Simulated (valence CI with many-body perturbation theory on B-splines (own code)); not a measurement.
Energy levels of Mc10+

Level of theory: configuration interaction combined with many-body perturbation theory (CI+MBPT): five valence electrons over a frozen Dirac-Fock core [Rn] 5f14, a basis of 7 s, 7 p, 8 d, 6 f, 4 g, 1 h functions for each j, with the one-electron correlation potential Σ1 (screened to all orders), the two-electron term Σ2, the three-electron term Σ3, Breit, model QED; selected single and double excitations, second order for the rest, scaled by the run's own slope (own B-spline code, finite nucleus).

No measured levels were compared; by estimate terms of the open shell hold to 2 to 4 % of their energy, and close levels can change places. Among the levels kept, up to 1300 cm⁻¹ of a level comes from second order outside the variational space, and about a tenth of that is noise between levels of different J, which matters for small intervals. Excitations out of the core, of the other parity, are not computed and may begin above about 43.4 eV (a cautious bound); beyond it only levels of the ground parity were kept, without lifetimes. The start configuration was taken from a lighter ion of the sequence.

Levels 91 to 130 of 130, with energies above the lowest level, (6d3/2^4 6d5/2) J=5/2. "Leading %" is the weight of the configuration and term that name the level; weights of strongly mixed levels are sums over their largest components and can fall short. In the jj column 3d3/2^4 stands for four electrons in 3d with j = 3/2.

| No. | Configuration | Term | J | E (cm⁻¹) | Leading % | Second component | Leading jj |
| --- | --- | --- | --- | --- | --- | --- | --- |
| 91 | 6d4 7p | 2H° | 9/2 | 305010 | 23 | 16 % 6d4 7p 4I° | 6d3/2^3 6d5/2 7p1/2 (96 %) |
| 92 | 6d4 7p | 2G° | 7/2 | 306320 | 18 | 11 % 6d4 7p 4G° | 6d3/2^3 6d5/2 7p1/2 (94 %) |
| 93 | 6d4 7s | 4P | 3/2 | 306620 | 58 | 16 % 6d4 7s 2D | 6d3/2 6d5/2^3 7s (88 %) |
| 94 | 6d4 7s | 4F | 7/2 | 307580 | 41 | 35 % 6d4 7s 2F | 6d3/2 6d5/2^3 7s (96 %) |
| 95 | 6d4 7s | 2S | 1/2 | 308170 | 68 | 12 % 6d4 7s 4P | 6d3/2 6d5/2^3 7s (69 %) |
| 96 | 6d4 7p | 4P° | 3/2 | 308560 | 25 | 21 % 6d4 7p 6D° | 6d3/2^3 6d5/2 7p1/2 (86 %) |
| 97 | 6d4 7s | 2G | 9/2 | 310560 | 73 | 18 % 6d4 7s 4F | 6d3/2 6d5/2^3 7s (94 %) |
| 98 | 6d4 7s | 2F | 5/2 | 313090 | 62 | 23 % 6d4 7s 4F | 6d3/2 6d5/2^3 7s (92 %) |
| 99 | 6d4 7s | 2D | 5/2 | 314320 | 65 | 19 % 6d4 7s 4P | 6d3/2 6d5/2^3 7s (79 %) |
| 100 | 6d4 7p | 2F° | 7/2 | 314520 | 22 | 11 % 6d4 7p 4D° | 6d3/2^3 6d5/2 7p1/2 (93 %) |
| 101 | 6d4 7s | 2G | 7/2 | 316390 | 45 | 44 % 6d4 7s 2F | 6d3/2 6d5/2^3 7s (91 %) |
| 102 | 6d4 7p | 2D° | 5/2 | 317400 | 18 | 8 % 6d4 7p 6P° | 6d3/2^3 6d5/2 7p1/2 (89 %) |
| 103 | 6d4 7s | 2P | 1/2 | 317590 | 62 | 17 % 6d4 7s 4P | 6d3/2 6d5/2^3 7s (83 %) |
| 104 | 6d3 7s2 | 4F | 3/2 | 319770 | 32 | 23 % 6d3 7s2 2D | 6d3/2^3 7s^2 (59 %) |
| 105 | 6d4 7s | 2D | 3/2 | 321150 | 38 | 22 % 6d4 7s 2P | 6d3/2 6d5/2^3 7s (55 %) |
| 106 | 6d4 7s | 4F | 9/2 | 337110 | 42 | 33 % 6d4 7s 2G | 6d5/2^4 7s (92 %) |
| 107 | 6d4 7p | 4P° | 3/2 | 343280 | 19 | 15 % 6d4 7p 6D° | 6d3/2^2 6d5/2^2 7p1/2 (88 %) |
| 108 | 6d4 7p | 6F° | 5/2 | 345150 | 28 | 14 % 6d4 7p 2F° | 6d3/2^2 6d5/2^2 7p1/2 (90 %) |
| 109 | 6d4 7p | 6F° | 1/2 | 345800 | 38 | 25 % 6d4 7p 4D° | 6d3/2^2 6d5/2^2 7p1/2 (94 %) |
| 110 | 6d4 7p | 4H° | 7/2 | 347280 | 20 | 16 % 6d4 7p 2G° | 6d3/2^2 6d5/2^2 7p1/2 (93 %) |
| 111 | 6d4 7s | 2F | 7/2 | 348070 | 44 | 24 % 6d4 7s 2G | 6d5/2^4 7s (93 %) |
| 112 | 6d4 7p | 4I° | 9/2 | 349090 | 28 | 14 % 6d4 7p 4F° | 6d3/2^2 6d5/2^2 7p1/2 (96 %) |
| 113 | 6d4 7s | 2D | 5/2 | 351570 | 45 | 16 % 6d4 7s 2F | 6d5/2^4 7s (80 %) |
| 114 | 6d4 7s | 2D | 3/2 | 353600 | 49 | 21 % 6d4 7s 2P | 6d5/2^4 7s (90 %) |
| 115 | 6d3 7s2 | 4F | 5/2 | 362660 | 81 | 12 % 6d3 7s2 2D | 6d3/2^2 6d5/2 7s^2 (93 %) |
| 116 | 6d3 7s2 | 4P | 3/2 | 369980 | 38 | 28 % 6d3 7s2 2P | 6d3/2^2 6d5/2 7s^2 (93 %) |
| 117 | 6d3 7s2 | 2G | 7/2 | 374150 | 43 | 38 % 6d3 7s2 4F | 6d3/2^2 6d5/2 7s^2 (90 %) |
| 118 | 6d3 7s2 | 2H | 9/2 | 374500 | 44 | 39 % 6d3 7s2 2G | 6d3/2^2 6d5/2 7s^2 (95 %) |
| 119 | 6d3 7s2 | 4P | 1/2 | 376040 | 57 | 38 % 6d3 7s2 2P | 6d3/2^2 6d5/2 7s^2 (94 %) |
| 120 | 6d4 7s | 2S | 1/2 | 379030 | 49 | 24 % 6d4 7s 4P | 6d5/2^4 7s (85 %) |
| 121 | 6d3 7s2 | 4P | 5/2 | 398250 | 41 | 35 % 6d3 7s2 2D | 6d3/2^2 6d5/2 7s^2 (87 %) |
| 122 | 6d3 7s2 | 4F | 7/2 | 416570 | 58 | 36 % 6d3 7s2 2G | 6d3/2 6d5/2^2 7s^2 (94 %) |
| 123 | 6d3 7s2 | 4F | 9/2 | 420790 | 51 | 40 % 6d3 7s2 2H | 6d3/2 6d5/2^2 7s^2 (94 %) |
| 124 | 6d3 7s2 | 4P | 3/2 | 427280 | 40 | 37 % 6d3 7s2 2D | 6d3/2 6d5/2^2 7s^2 (95 %) |
| 125 | 6d3 7s2 | 2P | 1/2 | 429890 | 57 | 39 % 6d3 7s2 4P | 6d3/2 6d5/2^2 7s^2 (95 %) |
| 126 | 6d3 7s2 | 2H | 11/2 | 431130 | 98 |  | 6d3/2 6d5/2^2 7s^2 (98 %) |
| 127 | 6d3 7s2 | 4P | 5/2 | 432500 | 34 | 34 % 6d3 7s2 2D | 6d3/2 6d5/2^2 7s^2 (87 %) |
| 128 | 6d3 7s2 | 2D | 5/2 | 441030 | 51 | 34 % 6d3 7s2 2F | 6d3/2 6d5/2^2 7s^2 (93 %) |
| 129 | 6d3 7s2 | 2F | 7/2 | 442070 | 78 | 17 % 6d3 7s2 2G | 6d3/2 6d5/2^2 7s^2 (94 %) |
| 130 | 6d3 7s2 | 2D | 3/2 | 460610 | 68 | 23 % 6d3 7s2 2P | 6d3/2 6d5/2^2 7s^2 (87 %) |

Where two levels of one J and parity lie close, their mixing, g and order are uncertain.

Time and hardware: the calculation behind this took 27 min of wall time on one thread of Intel Xeon at 2.3 GHz. The host was shared with other jobs, which can slow a run.
